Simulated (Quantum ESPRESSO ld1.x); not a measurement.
Species: the nobelium ion No+. Configuration: [Rn] 5f14 6d1 (not the ground configuration). Method: scalar-relativistic Kohn-Sham, LDA (Slater exchange, VWN5 correlation), spin-polarised, spherical densities, point nucleus; open shells are filled with parallel spins first; computed with ld1.x of Quantum ESPRESSO 7.5.

Unscreened Slater integrals over Kohn-Sham orbitals (eV). They are taken over the spin-up orbitals.

F0(6d,6d): 8.0123
F2(6d,6d): 3.9951
F4(6d,6d): 2.5647
F0(6d,5f): 10.491
F2(6d,5f): 2.6128
F4(6d,5f): 1.2561
G1(6d,5f): 1.3744
G3(6d,5f): 0.98458
G5(6d,5f): 0.72778
F0(6d,6p): 10.065
F2(6d,6p): 4.0479
G1(6d,6p): 4.0554
G3(6d,6p): 2.4851
F0(6d,6s): 10.427
G2(6d,6s): 1.5916
F0(5f,5f): 23.608
F2(5f,5f): 11.514
F4(5f,5f): 7.4763
F6(5f,5f): 5.4784
F0(5f,6p): 17.939
F2(5f,6p): 7.5612
G2(5f,6p): 4.8050
G4(5f,6p): 3.5258
F0(5f,6s): 21.463
G3(5f,6s): 6.4864
F0(6p,6p): 15.648
F2(6p,6p): 8.4837
F0(6p,6s): 17.437
G1(6p,6s): 10.316
F0(6s,6s): 20.325

Derived for the open shells (J is the average intra-shell exchange parameter used in DFT+U). 6d: Racah B = F2/49 - 5 F4/441 = 0.05246 eV, C = 35 F4/441 = 0.2035 eV, C/B = 3.88, F4/F2 = 0.642, J = (F2 + F4)/14 = 0.4686 eV.

The calculation behind this took 1.2 s of wall time on one thread of Intel Xeon at 2.6 GHz. The host was shared with other jobs.
